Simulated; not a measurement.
Coulomb parameter of the 6d shell of the seaborgium ion Sg3+ in the model configuration [Rn] 5f14 6d1.5 7p1.5, as a second difference U = [E(n + 1) + E(n - 1) - 2 E(n)] / (1)^2 with all orbitals relaxed. "Bare": the charge of the atom changes with n. "Screened": the 7p shell takes up the change at fixed total charge, which measures U(6d,6d) + U(7p,7p) - 2 U(6d,7p). Method: scalar-relativistic Kohn-Sham, PBE, spin-unpolarised, spherical densities, finite nucleus; Fermi nuclear charge, rms radius 5.97 fm (estimated from 0.836 A^(1/3) + 0.57 fm); computed with a radial shooting solver on a logarithmic mesh with Libxc functionals.

case,configuration,E - E(n) (eV)
start,[Rn] 5f14 6d1.5 7p1.5,0.000
bare +1,[Rn] 5f14 6d2.5 7p1.5,-28.068
bare -1,[Rn] 5f14 6d0.5 7p1.5,38.893
screened +1,[Rn] 5f14 6d2.5 7p0.5,-10.263
screened -1,[Rn] 5f14 6d0.5 7p2.5,11.521

U(bare) = 10.826 eV, U(screened by 7p) = 1.257 eV, against the Slater integral F0(6d,6d) = 12.897 eV with frozen orbitals.

Timing: 5 timed runs behind this took 0.14 to 0.16 s of wall time each (median 0.15 s), on one thread (processor not recorded).
